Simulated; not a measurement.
Relaxation of CH2OSeSi (6 atoms, charge 0, multiplicity 1), to a largest force component of 0.02 eV/Å in at most 50 steps.

The calculation used UKS PBE-D4/def2-SVP.

```xyz
6
Properties=species:S:1:pos:R:3
O 0.616 -2.110 0.748
C 0.027 -1.103 0.219
Si -0.001 0.778 -0.135
Se -1.424 -0.335 -0.888
H -2.287 -0.017 -2.111
H -0.272 1.562 1.093
```

**Question.** Where does it end, and by what steps?

**Answer.** The forces met the threshold. After 11 steps the energy has fallen by 4.151 eV; Se4 moved furthest, 0.83 Å. The start is strongly strained (largest force component 10 eV/Å), so its close contacts needn't be bonds. Parted: C2–Se4.

| step | energy less start (eV) | largest force component (eV/Å) | accepted |
| --- | --- | --- | --- |
| 0 | 0.0000 | 10.442 | yes |
| 1 | -2.6463 | 3.585 | yes |
| 2 | -3.4394 | 1.746 | yes |
| 3 | -3.8524 | 1.087 | yes |
| 4 | -4.0530 | 0.502 | yes |
| 5 | -4.1042 | 0.540 | yes |
| 6 | -4.1448 | 0.136 | yes |
| 7 | -4.1484 | 0.036 | yes |
| 8 | -4.1495 | 0.117 | yes |
| 9 | -4.1503 | 0.034 | yes |
| 10 | -4.1505 | 0.030 | yes |
| 11 | -4.1506 | 0.008 | yes |

```xyz
6
Properties=species:S:1:pos:R:3
O 0.771 -2.063 0.685
C 0.376 -0.996 0.474
Si -0.042 0.690 -0.283
Se -2.214 -0.082 -0.795
H -1.944 -0.055 -2.257
H -0.290 1.282 1.102
```

The run took 23 s on 2 threads of Intel(R) Xeon(R) CPU @ 2.60GHz (Ice Lake), with other jobs on the host, peak memory 0.19 GiB.
